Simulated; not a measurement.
Reactions of C₃H₁₀Sn (`C[CH](C)[SnH3]`).

Computed with an electronic-structure code on PBE0-D4/def2-TZVP structures; ΔE is electronic, products minus reactants. CCSD(T)/CBS adds triple-zeta CCSD(T) − MP2 to the extrapolated MP2 energy (def2 sets, frozen cores). This one scheme is used for every species. Double bonds are as drawn, so ΔE can hold a change between cis and trans. Open shells (•) are unrestricted, without spin–orbit coupling. def2 core potentials past Kr. For Sn outer-core shells are correlated without core-valence functions, which leaves a few kJ/mol of doubt a bond. One conformer a species, not always the lowest.

(1) Order these by ΔE at CCSD(T)/CBS, lowest first. (An estimate is asked.)
A. `C[CH](C)[SnH3]` + `O/C=C\F` → `CO/C=C/F` + `C[CH2][SnH3]`
B. `C[CH](C)[SnH3]` → `C[CH]C`• + `[SnH3]`•
C. `C[CH](C)[SnH3]` + `C[SiH](F)C#N` → `C[SiH](F)[SnH3]` + `CC(C)C#N`
D. `C[CH](C)[SnH3]` + `C=CCCC` → `C/C=C/CCC` + `C[CH2][SnH3]`
E. `C[CH](C)[SnH3]` + `C#CN` → `C#C[NH][SnH3]` + `CCC`
F. `C[CH](C)[SnH3]` + `OC(F)(F)F` → `FC(F)(F)[O][SnH3]` + `CCC`

Largest T1 diagnostic: 0.015, for `[SnH3]`•.

Results:

(1) F (-68.1 kJ/mol), E (-32.9 kJ/mol), D (-10.3 kJ/mol), C (+4.0 kJ/mol), A (+54.7 kJ/mol), B (+287.2 kJ/mol).

Wall-clock times of runs on species here: PBE0-D4/def2-TZVP vibrational analysis (12 runs), 15 s to 3.3 min each. They ran on 2 to 4 threads of various Arm Neoverse and Intel Xeon processors (where recorded). Some shared hosts; development build.
